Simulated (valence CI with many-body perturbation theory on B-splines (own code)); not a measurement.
The numbers below are computed, except where a source is named.
# Level structure of Fl⁸³⁺

Method: relativistic CI+MBPT: three valence electrons over a frozen Dirac-Fock core [Ar] 3d10, a basis of 9 s, 9 p, 8 d, 6 f, 3 g, 1 h functions for each j, with the one-electron correlation potential Σ1, the two-electron term Σ2, the three-electron term Σ3, Breit, model QED; selected CI, second order for the rest, scaled by the run's own slope (own B-spline code, finite nucleus).

No measured spectrum was set against this ion. As an estimate, large intervals hold to a few tenths of a per cent, small ones and those within an open d or f shell to about a per cent. The start configuration was taken from a lighter ion of the sequence.

Levels 1 to 35 of 35, with energies above the lowest level, (4s^2 4p1/2) J=1/2. "Leading %" is the weight of the configuration and term that name the level; weights of strongly mixed levels are sums over their largest components and can fall short, so below about 35 % the name and the second component can differ from the true leading terms, or belong to a minority configuration. In the jj column 3d3/2^4 stands for four electrons in 3d with j = 3/2.

```
No.  Configuration  Term    J  E (eV)  Leading %      g  Second component              Leading jj
  1          4s²4p   ²P°  1/2     0.0        100  0.642                        4s^2 4p1/2 (100 %)
  2          4s4p²    ⁴P  1/2   215.7         47  2.013     33 % 4s4p² ²S      4s 4p1/2^2 (100 %)
  3          4s²4p   ²P°  3/2  1073.9        100  1.318                        4s^2 4p3/2 (100 %)
  4          4s4p²    ⁴P  3/2  1262.0         87  1.605     11 % 4s4p² ²D  4s 4p1/2 4p3/2 (100 %)
  5          4s4p²    ²D  5/2  1278.7         65  1.320     34 % 4s4p² ⁴P  4s 4p1/2 4p3/2 (100 %)
  6          4s4p²    ²D  3/2  1298.5         54  1.019     39 % 4s4p² ²P   4s 4p1/2 4p3/2 (96 %)
  7          4s4p²    ²P  1/2  1301.7         68  1.307     32 % 4s4p² ⁴P  4s 4p1/2 4p3/2 (100 %)
  8          4s²4d    ²D  3/2  1390.8         95  0.793                         4s^2 4d3/2 (95 %)
  9            4p³   ²P°  3/2  1513.5         47  1.303      26 % 4p³ ²D°    4p1/2^2 4p3/2 (94 %)
 10         4s4p4d   ⁴F°  3/2  1562.7         75  0.515   19 % 4s4p4d ²D°   4s 4p1/2 4d3/2 (98 %)
 11          4s²4d    ²D  5/2  1576.2         99  1.187                         4s^2 4d5/2 (99 %)
 12         4s4p4d   ²F°  5/2  1579.3         37  1.003   37 % 4s4p4d ⁴F°  4s 4p1/2 4d3/2 (100 %)
 13         4s4p4d   ⁴D°  1/2  1603.1         52  0.425   42 % 4s4p4d ²P°  4s 4p1/2 4d3/2 (100 %)
 14         4s4p4d   ²P°  3/2  1608.3         33  1.223   26 % 4s4p4d ⁴D°   4s 4p1/2 4d3/2 (96 %)
 15         4s4p4d   ⁴P°  5/2  1765.9         38  1.347   32 % 4s4p4d ⁴D°  4s 4p1/2 4d5/2 (100 %)
 16         4s4p4d   ²F°  7/2  1779.8         42  1.224   36 % 4s4p4d ⁴F°   4s 4p1/2 4d5/2 (99 %)
 17         4s4p4d   ²F°  5/2  1790.1         50  1.033   24 % 4s4p4d ²D°   4s 4p1/2 4d5/2 (99 %)
 18         4s4p4d   ²P°  3/2  1792.6         40  1.121   31 % 4s4p4d ²D°   4s 4p1/2 4d5/2 (99 %)
 19          4p²4d    ²D  3/2  1808.8         43  0.780     32 % 4p²4d ⁴F    4p1/2^2 4d3/2 (99 %)
 20          4s²4f   ²F°  5/2  1890.0         99  0.844                         4s^2 4f5/2 (99 %)
 21          4s²4f   ²F°  7/2  1951.8         99  1.131                         4s^2 4f7/2 (99 %)
 22          4p²4d    ²D  5/2  2010.0         36  1.183     18 % 4p²4d ⁴D    4p1/2^2 4d5/2 (97 %)
 23         4s4p4f    ⁴G  5/2  2076.8         67  0.692    11 % 4s4p4f ²F   4s 4p1/2 4f5/2 (99 %)
 24         4s4p4f    ²G  7/2  2091.4         37  0.984    36 % 4s4p4f ⁴G   4s 4p1/2 4f5/2 (99 %)
 25         4s4p4f    ²D  5/2  2100.2         31  1.057    25 % 4s4p4f ²F   4s 4p1/2 4f5/2 (99 %)
 26         4s4p4f    ⁴F  3/2  2100.8         46  0.650    42 % 4s4p4f ²D  4s 4p1/2 4f5/2 (100 %)
 27         4s4p4f    ⁴D  7/2  2142.3         39  1.219    28 % 4s4p4f ⁴F  4s 4p1/2 4f7/2 (100 %)
 28         4s4p4f    ²G  9/2  2157.0         42  1.173    32 % 4s4p4f ⁴G  4s 4p1/2 4f7/2 (100 %)
 29         4s4p4f    ²G  7/2  2161.5         43  1.047    28 % 4s4p4f ²F   4s 4p1/2 4f7/2 (99 %)
 30         4s4p4f    ²D  5/2  2164.4         42  1.067    29 % 4s4p4f ²F   4s 4p1/2 4f7/2 (97 %)
 31          4p²4f   ²F°  5/2  2320.1         42  0.842    29 % 4p²4f ⁴G°   4p1/2^2 4f5/2 (100 %)
 32          4s4p²    ⁴P  5/2  2344.6         65  1.445     35 % 4s4p² ²D      4s 4p3/2^2 (100 %)
 33          4s4p²    ²S  1/2  2374.8         67  1.962     21 % 4s4p² ⁴P      4s 4p3/2^2 (100 %)
 34          4s4p²    ²P  3/2  2379.8         57  1.187     32 % 4s4p² ²D      4s 4p3/2^2 (100 %)
 35          4p²4f   ²F°  7/2  2386.0         38  1.130    17 % 4p²4f ⁴F°   4p1/2^2 4f7/2 (100 %)
```

The ionisation energy to 4s² ¹S0 of the next ion comes out as 8203 eV. All 35 levels together are meant to be complete up to 2412.9 eV.

Timing: the run behind this needed 28 s (wall time) on one thread of Arm Neoverse V2. The host was shared with other jobs, which can slow a run.
